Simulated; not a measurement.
Values are calculated unless marked as measured or tabulated.
Kinetic energies: the exact non-interacting value of the Kohn-Sham orbitals and orbital-free approximations, in hartree. Species: Ra [Rn] 7s2; Tl3+ [Xe] 4f14 5d10; Pb2+ [Hg]; Fm22+ [Xe] 4f14 5d10. Code: a radial shooting solver on a logarithmic mesh with Libxc functionals. Model: non-relativistic Kohn-Sham, LDA (Slater exchange, Perdew-Wang correlation), spin-polarised, spherical densities, point nucleus. Every spin shell is full or empty, so the densities are truly spherical. Functionals are evaluated on that one density, not self-consistently.

functional,Ra,Tl3+,Pb2+,Fm22+
exact,23081.9,18948.9,19511.9,31108.9
Thomas-Fermi,22052,18077,18619,29772
von Weizsacker,7907.4,6676.6,6846.0,10279
TF + vW,29959,24754,25465,40051
TF + vW/5,23633,19413,19988,31828
LC94,23090,18952,19516,31125
APBEK,23095,18957,19521,31130
Perdew 92,22932,18821,19381,30917
Thakkar,22899,18800,19359,30856
Pearson,22898,18790,19350,30872
PG1,25840,21286,21907,34688
DePristo-Kress,23038,18911,19473,31053

Timing: 4 timed runs behind this needed 0.23 to 0.26 s of wall time each, on one thread (processor not recorded).
